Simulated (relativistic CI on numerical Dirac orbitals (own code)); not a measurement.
## Line list: Forbidden lines, Bk XLVII

Computed by Dirac-Coulomb-Breit CI, orbitals from a KLI potential per configuration, model QED, unscaled Slater integrals (own radial code, finite nucleus).

CI space (outside the closed core [Ar] 3d10): 4s2.4p6.4d10.4f5, 4s2.4p6.4d9.4f6, 4s2.4p6.4d10.4f4.5s, 4s2.4p5.4d10.4f6, 4s2.4p6.4d10.4f4.5p, 4s2.4p6.4d10.4f3.5s2, 4s.4p6.4d10.4f6, 4s2.4p6.4d10.4f3.5s.5p, 4s2.4p6.4d10.4f4.5d, 4s2.4p6.4d10.4f3.5p2, 4s2.4p6.4d10.4f3.5s.5d, 4p6.4d10.4f7, 4s2.4p6.4d10.4f4.6p. Levels of other configurations are missing.

| λ vac (nm) | Lower | Upper | Type | A (s⁻¹) | log gf |
| --- | --- | --- | --- | --- | --- |
| 43.001 | 4s2.4p6.4d10.4f5 4G°_5/2 [1] | 4s2.4p6.4d10.4f5 4P°_5/2 [12] | M1 | 8.03e+03 | -5.87 |
| 51.225 | 4s2.4p6.4d10.4f5 4F°_3/2 [4] | 4s2.4p6.4d10.4f5 4P°_3/2 [31] | M1 | 2.38e+04 | -5.43 |
| 52.957 | 4s2.4p6.4d10.4f5 6H°_5/2 [3] | 4s2.4p6.4d10.4f5 2D°_5/2 [25] | M1 | 4.68e+04 | -4.93 |
| 55.074 | 4s2.4p6.4d10.4f5 4F°_3/2 [4] | 4s2.4p6.4d10.4f5 2D°_5/2 [25] | M1 | 2.15e+04 | -5.23 |
| 56.485 | 4s2.4p6.4d10.4f5 6H°_7/2 [2] | 4s2.4p6.4d10.4f5 2G°_7/2 [22] | M1 | 1.97e+04 | -5.12 |
| 60.860 | 4s2.4p6.4d10.4f5 6H°_5/2 [3] | 4s2.4p6.4d10.4f5 2G°_7/2 [22] | M1 | 6.73e+04 | -4.52 |
| 63.553 | 4s2.4p6.4d10.4f5 6H°_7/2 [2] | 4s2.4p6.4d10.4f5 6F°_5/2 [16] | M1 | 4.69e+04 | -4.77 |
| 63.938 | 4s2.4p6.4d10.4f5 4I°_11/2 [8] | 4s2.4p6.4d10.4f5 4H°_11/2 [34] | M1 | 9.26e+03 | -5.17 |
| 64.457 | 4s2.4p6.4d10.4f5 4F°_3/2 [4] | 4s2.4p6.4d10.4f5 2P°_1/2 [21] | M1 | 8.42e+04 | -4.98 |
| 65.558 | 4s2.4p6.4d10.4f5 6H°_7/2 [2] | 4s2.4p6.4d10.4f5 6H°_9/2 [15] | M1 | 1.17e+05 | -4.12 |
| 67.397 | 4s2.4p6.4d10.4f5 6H°_9/2 [7] | 4s2.4p6.4d10.4f5 4G°_7/2 [24] | M1 | 4.21e+04 | -4.64 |
| 67.618 | 4s2.4p6.4d10.4f5 4F°_3/2 [4] | 4s2.4p6.4d10.4f5 4F°_3/2 [18] | M1 | 3.36e+04 | -5.03 |
| 69.146 | 4s2.4p6.4d10.4f5 6H°_5/2 [3] | 4s2.4p6.4d10.4f5 6F°_5/2 [16] | M1 | 6.97e+04 | -4.52 |
| 71.003 | 4s2.4p6.4d10.4f5 4I°_13/2 [9] | 4s2.4p6.4d10.4f5 4L°_15/2 [27] | M1 | 2.96e+04 | -4.45 |
| 72.799 | 4s2.4p6.4d10.4f5 4F°_3/2 [4] | 4s2.4p6.4d10.4f5 6F°_5/2 [16] | M1 | 3.56e+04 | -4.77 |
| 72.855 | 4s2.4p6.4d10.4f5 2L°_15/2 [6] | 4s2.4p6.4d10.4f5 4M°_17/2 [23] | M1 | 4.60e+04 | -4.18 |
| 73.552 | 4s2.4p6.4d10.4f5 4G°_5/2 [1] | 4s2.4p6.4d10.4f5 4F°_3/2 [4] | M1 | 3.43e+04 | -4.95 |
| 73.673 | 4s2.4p6.4d10.4f5 6F°_7/2 [10] | 4s2.4p6.4d10.4f5 4H°_9/2 [29] | M1 | 2.30e+04 | -4.73 |
| 74.933 | 4s2.4p6.4d10.4f5 6F°_1/2 [5] | 4s2.4p6.4d10.4f5 4F°_3/2 [18] | M1 | 5.57e+04 | -4.73 |
| 77.375 | 4s2.4p6.4d10.4f5 6F°_7/2 [10] | 4s2.4p6.4d10.4f5 6F°_9/2 [26] | M1 | 1.84e+04 | -4.78 |
| 77.699 | 4s2.4p6.4d10.4f5 4G°_5/2 [1] | 4s2.4p6.4d10.4f5 6H°_5/2 [3] | M1 | 5.70e+04 | -4.51 |
| 82.197 | 4s2.4p6.4d10.4f5 6H°_9/2 [7] | 4s2.4p6.4d10.4f5 6H°_11/2 [19] | M1 | 4.14e+04 | -4.30 |
| 83.145 | 4s2.4p6.4d10.4f5 2L°_15/2 [6] | 4s2.4p6.4d10.4f5 4M°_15/2 [17] | M1 | 5.17e+04 | -4.07 |
| 86.226 | 4s2.4p6.4d10.4f5 4G°_5/2 [1] | 4s2.4p6.4d10.4f5 6H°_7/2 [2] | M1 | 6.50e+04 | -4.24 |
| 88.191 | 4s2.4p6.4d10.4f5 4I°_11/2 [8] | 4s2.4p6.4d10.4f5 6H°_13/2 [20] | M1 | 1.85e+04 | -4.52 |
| 92.712 | 4s2.4p6.4d10.4f5 4I°_13/2 [9] | 4s2.4p6.4d10.4f5 6H°_13/2 [20] | M1 | 3.26e+04 | -4.23 |
| 92.847 | 4s2.4p6.4d10.4f5 4I°_11/2 [8] | 4s2.4p6.4d10.4f5 6H°_11/2 [19] | M1 | 2.39e+04 | -4.43 |
| 94.136 | 4s2.4p6.4d10.4f5 6H°_9/2 [7] | 4s2.4p6.4d10.4f5 6H°_9/2 [15] | M1 | 1.33e+04 | -4.75 |
| 94.192 | 4s2.4p6.4d10.4f5 4G°_9/2 [11] | 4s2.4p6.4d10.4f5 6F°_9/2 [26] | M1 | 2.09e+04 | -4.56 |
| 101.52 | 4s2.4p6.4d10.4f5 4I°_13/2 [9] | 4s2.4p6.4d10.4f5 4M°_15/2 [17] | M1 | 6.44e+03 | -4.80 |

Terms are leading LS components. Brackets give the number of a level in order of energy, since labels repeat. The list gives strong lines, with weight on those to low levels, among the lowest 400 of 9793 levels, so that lines to higher ones, which can be the strongest, are missing. Levels whose partners in the same complex of configurations lie outside the list can be far off, and so can their lines. Rates are taken at the computed energies, electric ones in the length gauge.

At this charge energies of transitions that change n are usually good to better than 1 %, and those within a shell (Δn = 0) to a few per cent.

(1) From the table, what is the radiative lifetime of 4s2.4p6.4d10.4f5 6F°_5/2?

Answers

(1) The listed rates from this level add up to about 1.52e+05 s⁻¹, 99 % of its decay; with all channels τ = 6.54e-06 s.

LS names give the leading component of a level, which can be under half, so a name can repeat, a term be missing and a line seem to break the LS rules.

The calculation behind this needed 8.5 s of wall time on one thread (processor not recorded).
